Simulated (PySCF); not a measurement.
**MP2, SCS-MP2 and SOS-MP2 from spin components**

System: C$_{6}$H$_{15}$O (SMILES CC(C)CC(C)[OH2+]), charge +1, singlet, at a GFN2-xTB geometry. Level: MP2/6-31G* (PySCF). Sums are taken with unrounded values, so a last digit can differ.

PySCF was given this input:
```python
from pyscf import gto, scf, mp

mol = gto.M(
    atom='''
C     1.51690442   -1.41971904   -0.24378573
C     1.40505215   -0.07373810    0.48414863
C     2.01623325    1.03976375   -0.36381501
C    -0.02692007    0.26556411    0.93788271
C    -1.05411537    0.38736354   -0.17379600
C    -2.37166067    0.98323651    0.26509911
O    -1.34287486   -1.02525699   -0.61158989
H     0.99879037   -2.21740868    0.29055638
H     1.20911345   -1.35273697   -1.29212350
H     2.56418651   -1.71381692   -0.27863193
H     1.99290782   -0.14922192    1.40299502
H     1.54026238    1.12375991   -1.33877963
H     3.07020753    0.83878908   -0.53175862
H     1.93627406    1.99739621    0.14226544
H     0.00382205    1.21808948    1.46647643
H    -0.37865578   -0.48306837    1.65105011
H    -0.64768996    0.92780748   -1.03290850
H    -2.77234369    0.44338393    1.11865954
H    -2.22326304    2.01889486    0.55474022
H    -3.10154716    0.96724142   -0.54110959
H    -1.90738052   -1.04673974   -1.40881562
H    -0.45464738   -1.46513842   -0.74429878
''',
    basis='6-31g*',
    charge=1,
    verbose=4,
)

mf = scf.RHF(mol)
mf.kernel()

pt = mp.MP2(mf)
pt.kernel()
print('E(MP2) = %.10f' % pt.e_tot)
```

It gave an SCF energy of -310.529078 Eh, a same-spin correlation energy of -0.238577 Eh and an opposite-spin one of -0.740950 Eh.

**Question.** Work out the MP2, SCS-MP2 (6/5 and 1/3) and SOS-MP2 (1.3 and 0) correlation and total energies.

**Answer.** MP2: -0.740950 + (-0.238577) = -0.979527 Eh, total -311.508605 Eh, as the program printed. SCS-MP2: 1.2 × (-0.740950) + (-0.238577)/3 = -0.968665 Eh, total -311.497743 Eh. SOS-MP2: 1.3 × (-0.740950) = -0.963235 Eh, total -311.492313 Eh. Opposite spins carry 76 % of the MP2 correlation; same-spin pairs are already kept apart by exchange.
